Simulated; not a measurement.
Cost and result for the atomization energy of C2H8B2O, SMILES `BCC(B)O` (13 atoms, 12 bonds).

Cartesian coordinates in Å:
```
B 1.6711 -0.9022 -0.2517
C 0.4843 -0.2564 0.5104
C -0.7810 0.0764 -0.3303
B -1.5890 0.9100 0.6947
O -0.4513 0.8059 -1.4936
H 1.7030 -0.9835 -1.4494
H 2.6088 -1.3214 0.3619
H 0.9249 0.6765 0.9136
H 0.2466 -0.8482 1.4030
H -1.2654 -0.8766 -0.5873
H -1.5532 2.1041 0.6613
H -2.1469 0.3451 1.5901
H 0.1480 0.2703 -2.0228
```

The species carries charge 0 and has multiplicity 1. All single points use the PBE0-D4/def2-TZVP geometry. It is one conformer, not always the lowest. Program: an electronic-structure code. All runs use 4 threads of an Arm Neoverse V2 on a shared host. Times are those of one run each, without the atoms' runs, and a repeat can differ threefold. Electronic energies, without spin–orbit coupling; frozen cores. CCSD(T)/CBS adds CCSD(T) − MP2 in def2-TZVPP to the MP2 limit, and its time is that of the two runs behind it. T1 = 0.011. B3LYP takes the VWN-RPA correlation (the form of Gaussian; ORCA's B3LYP/G).

CCSD(T)/CBS is a level of theory with its own doubt, some kJ/mol a heavy atom from the limit and from the frozen cores, so smaller differences don't rank the functionals.

| level | functions | wall time |
| --- | --- | --- |
| PBE0-D4/def2-TZVPP | 267 | 2.1 s |
| PBE-D4/def2-TZVPP (with forces) | 267 | 2.1 s |
| B3LYP-D4/def2-TZVPP (with forces) | 267 | 3.6 s |
| r2SCAN-D4/def2-TZVPP (with forces) | 267 | 3.7 s |
| B2PLYP/def2-TZVPP | 267 | 4.2 s |
| ωB97X-V/def2-TZVPP | 267 | 6 s |
| ωB97M-V/def2-TZVPP (with forces) | 267 | 8 s |
| MP2/def2-QZVPP | 525 | 19 s |
| CCSD(T)/def2-TZVPP | 267 | 2 min |
| CCSD(T)/CBS(def2) | – | 2.4 min |

Problem. What atomization energy does each give, and how far from CCSD(T)/CBS? (Estimate.)

Solution. The program gave:
```tsv
level	atomization (kcal/mol)	difference from CCSD(T)/CBS	per bond
PBE0-D4/def2-TZVPP	1154.6	9.6	0.8
PBE-D4/def2-TZVPP (with forces)	1169.5	24.5	2.0
B3LYP-D4/def2-TZVPP (with forces)	1152.4	7.4	0.6
r2SCAN-D4/def2-TZVPP (with forces)	1155.3	10.3	0.9
B2PLYP/def2-TZVPP	1139.8	-5.2	-0.4
ωB97X-V/def2-TZVPP	1151.4	6.4	0.5
ωB97M-V/def2-TZVPP (with forces)	1154.5	9.5	0.8
MP2/def2-QZVPP	1151.4	6.4	0.5
CCSD(T)/def2-TZVPP	1120.1	-24.9	-2.1
CCSD(T)/CBS(def2)	1145.0	0.0	0.0
```

From PBE to PBE0 (25 % exact exchange), in def2-TZVPP and without D4, the atomization energy moves by −14.0 kcal/mol: exact exchange takes away binding that semilocal exchange gives to molecules. In def2-TZVPP, CCSD(T) changes the Hartree–Fock value by +251.2 kcal/mol (the triples alone add +13.6 kcal/mol) and MP2 changes it by +267.9 kcal/mol; breaking electron pairs costs correlation energy, which Hartree–Fock lacks. The D4 term adds +8.4 kcal/mol with B3LYP and +4.4 kcal/mol with PBE0; it sums over pairs of atoms, weighted by their polarisabilities, and B3LYP, whose exchange is more repulsive, gets the larger term.
